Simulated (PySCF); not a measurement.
## At⁵⁸⁺ (astatine, charge +58) across methods

[Ar] 3d9, 2D determinant. All numbers are calculated (PySCF 2.14, no relativity, point nucleus, in an even-tempered Gaussian basis (16 s from 15 bohr⁻², ratio 2.5; 10 p from 20 bohr⁻², ratio 2.5; 7 d from 20 bohr⁻², ratio 2.5; 4 f from 82 bohr⁻², ratio 2.7; 3 g from 120 bohr⁻², ratio 2.7)).

```json
{"method": "LDA", "E (hartree)": "-18423.46", "mean ε 3p β (eV)": "-6477.0", "mean ε 3d α (eV)": "-6080.7", "mean ε 3d β (eV)": "-6073.1", "Σ⟨r²⟩ (bohr²)": "0.5554", "⟨S²⟩": "0.750"}
{"method": "PBEsol", "E (hartree)": "-18428.77", "mean ε 3p β (eV)": "-6477.8", "mean ε 3d α (eV)": "-6081.0", "mean ε 3d β (eV)": "-6073.5", "Σ⟨r²⟩ (bohr²)": "0.5552", "⟨S²⟩": "0.750"}
{"method": "r2SCAN", "E (hartree)": "-18434.48", "mean ε 3p β (eV)": "-6491.1", "mean ε 3d α (eV)": "-6089.8", "mean ε 3d β (eV)": "-6081.9", "Σ⟨r²⟩ (bohr²)": "0.5549", "⟨S²⟩": "0.750"}
{"method": "UHF", "E (hartree)": "-18433.36261", "mean ε 3p β (eV)": "-6573.9", "mean ε 3d α (eV)": "-6166.0", "mean ε 3d β (eV)": "-6155.9", "Σ⟨r²⟩ (bohr²)": "0.5547", "⟨S²⟩": "0.750"}
{"method": "PBE", "E (hartree)": "-18433.30", "mean ε 3p β (eV)": "-6478.9", "mean ε 3d α (eV)": "-6081.7", "mean ε 3d β (eV)": "-6074.4", "Σ⟨r²⟩ (bohr²)": "0.5551", "⟨S²⟩": "0.750"}
{"method": "MN15", "E (hartree)": "-18437.05", "mean ε 3p β (eV)": "-6472.2", "mean ε 3d α (eV)": "-6082.2", "mean ε 3d β (eV)": "-6075.3", "Σ⟨r²⟩ (bohr²)": "0.5560", "⟨S²⟩": "0.750"}
```

**Question.** Estimate the same row for PBE0.

**Answer.** E (hartree) = -18433.71; mean ε 3p β (eV) = -6503.3; mean ε 3d α (eV) = -6103.3; mean ε 3d β (eV) = -6095.4; Σ⟨r²⟩ (bohr²) = 0.5550; ⟨S²⟩ = 0.750.

A non-relativistic calculation at this Z misses sizeable relativistic shifts. Spin-orbit coupling, absent here, splits the open shell strongly.

Time and hardware: 7 timed runs behind this took 2.4 to 16 s of wall time each (median 5.2 s), on one thread of Arm Neoverse N1. The hosts were shared with other jobs. Work shared with other runs, such as the integrals, isn't counted.
